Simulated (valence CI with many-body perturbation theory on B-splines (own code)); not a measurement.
**Cf67+: electric-dipole lines**

Method: relativistic CI+MBPT: three valence electrons over a frozen Dirac-Fock core [Ar] 3d10, radial functions for each j: 11 s, 11 p, 9 d, 7 f, 5 g, 2 h, 1 i, with the one-electron correlation potential Σ1, the two-electron term Σ2, the three-electron term Σ3, Breit, model QED; selected CI, second order for the rest (own B-spline code, finite nucleus).

The last digits are not significant, and no measured levels were compared; by estimate large intervals hold to a few tenths of a per cent, small ones and those within an open d or f shell to about a per cent.

Lines 1 to 50 of 280 in falling wavelength, among levels below 1602.6 eV, chosen from the strongest by gf and those to the six lowest levels. Wavelengths and rates use the calculated energies. Electric multipoles are in the length gauge, E1 and E2 with the static RPA response of the core. Weak lines are less certain than strong ones. Lines between different terms over intervals too small for the method are left out, as are lines whose strength nearly cancels. The highest levels of a list are the least certain.

Levels are named by their leading jj configuration (3d3/2^4 stands for four electrons in 3d with j = 3/2), which in mixed levels can hold well under half, so a name can repeat and another be missing. Letters in brackets count levels of one name in rising energy.

| λ vac (Å) | Upper | Lower | A (s⁻¹) | S (a.u.) with core polarisation | S without |
| --- | --- | --- | --- | --- | --- |
| 87.93 | (4p1/2 4p3/2 4d3/2) J=7/2 | (4s 4p3/2 4d3/2) J=5/2 [b] | 1.74e+10 | 4.68e-02 | 4.93e-02 |
| 85.61 | (4s 4p1/2 4d3/2) J=5/2 | (4s^2 4d3/2) J=3/2 | 3.01e+10 | 5.60e-02 | 5.89e-02 |
| 85.57 | (4s 4p1/2 4p3/2) J=3/2 [a] | (4s^2 4p3/2) J=3/2 | 6.26e+09 | 7.74e-03 | 8.14e-03 |
| 82.75 | (4p1/2 4p3/2 4d5/2) J=9/2 | (4s 4p3/2 4d5/2) J=7/2 [b] | 1.58e+10 | 4.41e-02 | 4.65e-02 |
| 80.84 | (4p1/2 4p3/2 4d5/2) J=7/2 [b] | (4s 4p3/2 4d5/2) J=5/2 [b] | 3.12e+10 | 6.51e-02 | 6.86e-02 |
| 80.34 | (4p1/2 4p3/2^2) J=5/2 | (4s 4p3/2^2) J=3/2 | 2.67e+10 | 4.10e-02 | 4.32e-02 |
| 79.97 | (4p1/2^2 4d3/2) J=3/2 | (4s 4p1/2 4d3/2) J=3/2 [b] | 2.95e+10 | 2.98e-02 | 3.13e-02 |
| 79.43 | (4s 4p1/2 4f5/2) J=7/2 | (4s^2 4f5/2) J=5/2 | 4.62e+10 | 9.14e-02 | 9.61e-02 |
| 78.98 | (4s 4p1/2 4d5/2) J=7/2 | (4s^2 4d5/2) J=5/2 | 4.27e+10 | 8.31e-02 | 8.75e-02 |
| 78.39 | (4s 4p1/2 4p3/2) J=5/2 | (4s^2 4p3/2) J=3/2 | 3.70e+10 | 5.28e-02 | 5.55e-02 |
| 78.15 | (4s 4p1/2 4f7/2) J=9/2 | (4s^2 4f7/2) J=7/2 | 5.63e+10 | 1.33e-01 | 1.39e-01 |
| 78.05 | (4p1/2^2 4d3/2) J=3/2 | (4s 4p1/2 4d3/2) J=1/2 | 2.71e+10 | 2.54e-02 | 2.68e-02 |
| 76.89 | (4p1/2 4p3/2 4d3/2) J=5/2 [b] | (4s 4p3/2 4d3/2) J=5/2 [b] | 1.89e+10 | 2.55e-02 | 2.68e-02 |
| 76.67 | (4p1/2 4p3/2 4d5/2) J=9/2 | (4s 4p3/2 4d5/2) J=7/2 [a] | 1.99e+10 | 4.42e-02 | 4.65e-02 |
| 76.67 | (4p1/2 4p3/2 4d3/2) J=5/2 [a] | (4s 4p3/2 4d3/2) J=5/2 [a] | 2.91e+10 | 3.89e-02 | 4.09e-02 |
| 76.41 | (4s 4p1/2 4f7/2) J=7/2 [b] | (4s^2 4f7/2) J=7/2 | 4.43e+10 | 7.81e-02 | 8.21e-02 |
| 76.28 | (4p1/2 4p3/2 4d3/2) J=5/2 [a] | (4s 4p3/2 4d3/2) J=3/2 [a] | 1.86e+10 | 2.44e-02 | 2.57e-02 |
| 76.12 | (4s 4p1/2 4f5/2) J=5/2 [b] | (4s^2 4f5/2) J=5/2 | 4.35e+10 | 5.68e-02 | 5.98e-02 |
| 75.78 | (4s 4p1/2 4f5/2) J=3/2 | (4s^2 4f5/2) J=5/2 | 5.27e+10 | 4.53e-02 | 4.76e-02 |
| 75.74 | (4p1/2 4p3/2 4d5/2) J=3/2 [b] | (4s 4p3/2 4d5/2) J=3/2 [b] | 3.42e+10 | 2.93e-02 | 3.09e-02 |
| 75.56 | (4p1/2 4p3/2 4d5/2) J=1/2 | (4s 4p3/2 4d5/2) J=3/2 [b] | 5.56e+10 | 2.37e-02 | 2.49e-02 |
| 75.50 | (4s 4p1/2 4d3/2) J=1/2 | (4s^2 4d3/2) J=3/2 | 5.41e+10 | 2.30e-02 | 2.42e-02 |
| 75.36 | (4s 4p1/2 4f7/2) J=5/2 | (4s^2 4f7/2) J=7/2 | 5.29e+10 | 6.71e-02 | 7.05e-02 |
| 74.93 | (4p1/2^2 4p3/2) J=3/2 | (4s 4p1/2 4p3/2) J=3/2 [b] | 4.00e+10 | 3.32e-02 | 3.50e-02 |
| 74.81 | (4s 4p1/2 4d5/2) J=5/2 [b] | (4s^2 4d5/2) J=5/2 | 4.22e+10 | 5.23e-02 | 5.50e-02 |
| 74.66 | (4p1/2 4p3/2 4d3/2) J=3/2 [a] | (4s 4p3/2 4d3/2) J=3/2 [a] | 3.28e+10 | 2.70e-02 | 2.84e-02 |
| 74.60 | (4p1/2 4p3/2 4d3/2) J=7/2 | (4s 4p3/2 4d3/2) J=7/2 | 3.62e+10 | 5.93e-02 | 6.24e-02 |
| 74.44 | (4s 4p1/2^2) J=1/2 | (4s^2 4p1/2) J=1/2 | 8.64e+10 | 3.52e-02 | 3.70e-02 |
| 74.29 | (4p1/2 4p3/2 4d5/2) J=5/2 [a] | (4s 4p3/2 4d5/2) J=3/2 [a] | 3.89e+10 | 4.72e-02 | 4.97e-02 |
| 74.03 | (4p1/2^2 4d5/2) J=5/2 | (4s 4p1/2 4d5/2) J=3/2 | 4.49e+10 | 5.39e-02 | 5.67e-02 |
| 73.79 | (4s 4p1/2 4d3/2) J=3/2 [b] | (4s^2 4d3/2) J=3/2 | 3.75e+10 | 2.97e-02 | 3.13e-02 |
| 73.76 | (4s 4p1/2 4d5/2) J=3/2 | (4s^2 4d5/2) J=5/2 | 5.57e+10 | 4.41e-02 | 4.64e-02 |
| 73.14 | (4p1/2 4p3/2 4d5/2) J=3/2 [b] | (4s 4p3/2 4d5/2) J=1/2 | 4.25e+10 | 3.29e-02 | 3.46e-02 |
| 73.00 | (4p1/2^2 4d5/2) J=5/2 | (4s 4p1/2 4d5/2) J=5/2 [b] | 5.51e+10 | 6.35e-02 | 6.69e-02 |
| 72.87 | (4p1/2 4p3/2 4d5/2) J=5/2 [b] | (4s 4p3/2 4d5/2) J=7/2 [b] | 3.05e+10 | 3.49e-02 | 3.67e-02 |
| 72.75 | (4p1/2^2 4f5/2) J=5/2 | (4s 4p1/2 4f5/2) J=3/2 | 5.60e+10 | 6.38e-02 | 6.71e-02 |
| 72.75 | (4p1/2 4p3/2 4d5/2) J=7/2 [b] | (4s 4p3/2 4d5/2) J=7/2 [b] | 1.46e+10 | 2.22e-02 | 2.34e-02 |
| 72.50 | (4p1/2 4p3/2^2) J=1/2 | (4s 4p3/2^2) J=1/2 | 8.68e+10 | 3.26e-02 | 3.44e-02 |
| 72.44 | (4p1/2^2 4f5/2) J=5/2 | (4s 4p1/2 4f5/2) J=5/2 [b] | 6.75e+10 | 7.60e-02 | 7.99e-02 |
| 72.19 | (4p1/2^2 4f7/2) J=7/2 | (4s 4p1/2 4f7/2) J=5/2 | 7.64e+10 | 1.14e-01 | 1.19e-01 |
| 71.25 | (4p1/2^2 4f7/2) J=7/2 | (4s 4p1/2 4f7/2) J=7/2 [b] | 7.73e+10 | 1.10e-01 | 1.16e-01 |
| 71.23 | (4p1/2 4p3/2 4d5/2) J=3/2 [a] | (4s 4p3/2 4d5/2) J=5/2 [a] | 7.89e+10 | 5.63e-02 | 5.92e-02 |
| 70.74 | (4s 4p1/2 4p3/2) J=3/2 [b] | (4s^2 4p3/2) J=3/2 | 5.70e+10 | 3.98e-02 | 4.18e-02 |
| 70.30 | (4p1/2 4p3/2 4d5/2) J=5/2 [a] | (4s 4p3/2 4d5/2) J=5/2 [a] | 4.49e+10 | 4.62e-02 | 4.87e-02 |
| 69.80 | (4p1/2^2 4f7/2) J=7/2 | (4s 4p1/2 4f7/2) J=9/2 | 1.11e+11 | 1.49e-01 | 1.57e-01 |
| 69.68 | (4p1/2^2 4f5/2) J=5/2 | (4s 4p1/2 4f5/2) J=7/2 | 1.17e+11 | 1.17e-01 | 1.23e-01 |
| 69.68 | (4s 4p1/2 4p3/2) J=1/2 | (4s^2 4p3/2) J=3/2 | 6.50e+10 | 2.17e-02 | 2.28e-02 |
| 69.56 | (4p1/2^2 4d3/2) J=3/2 | (4s 4p1/2 4d3/2) J=5/2 | 1.26e+11 | 8.38e-02 | 8.81e-02 |
| 69.42 | (4p1/2^2 4d5/2) J=5/2 | (4s 4p1/2 4d5/2) J=7/2 | 1.14e+11 | 1.13e-01 | 1.19e-01 |
| 68.40 | (4p1/2 4p3/2 4d5/2) J=7/2 [a] | (4s 4p3/2 4d5/2) J=9/2 | 9.29e+10 | 1.17e-01 | 1.24e-01 |

Timing: the calculation behind this needed 1.7 min of wall time on one thread of Arm Neoverse V2. The host was shared with other jobs, which can slow a run.
